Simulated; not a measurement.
The same redistribution along the group Mg, Zn, Cd.

Gas-phase electronic energies from the program, PBE0-D4/def2-TZVP geometries. CBS: MP2 limit from def2 TZ/QZ plus the TZ coupled-cluster correction, frozen cores. Functionals use def2-TZVPP. def2 core potentials past Kr. For Cd, Mg outer-core shells are correlated without core-valence functions, which leaves a few kJ/mol of doubt a bond. Scalar relativity is left out up to krypton. One conformer a species, not always the lowest.

```tsv
reaction	CCSD(T)/CBS(def2) (kJ/mol)
`C[CH2][Mg][CH3]` + `[NH2][Al]([OH])[SH]` → `[CH3][Mg][NH2]` + `C[CH2][Al]([OH])[SH]`	3
`C[CH2][Zn][CH3]` + `[NH2][Al]([OH])[SH]` → `[CH3][Zn][NH2]` + `C[CH2][Al]([OH])[SH]`	?
`C[CH2][Cd][CH3]` + `[NH2][Al]([OH])[SH]` → `[CH3][Cd][NH2]` + `C[CH2][Al]([OH])[SH]`	66
```

Q: Fill in the missing values. (An estimate is asked.)

A: The calculation gave: `C[CH2][Zn][CH3]` + `[NH2][Al]([OH])[SH]` → `[CH3][Zn][NH2]` + `C[CH2][Al]([OH])[SH]`: +44.0 kJ/mol.

Largest T1 diagnostic: 0.014, for `[CH3][Zn][NH2]`.

Wall-clock times of runs on species here: PBE0-D4/def2-TZVP vibrational analysis (8 runs), 32 s to 2.6 min each. They ran on 2 to 4 threads of various AMD EPYC and Arm Neoverse processors (where recorded), plus one NVIDIA H100 GPU for 2 of the runs. Some shared hosts and GPUs; development build.
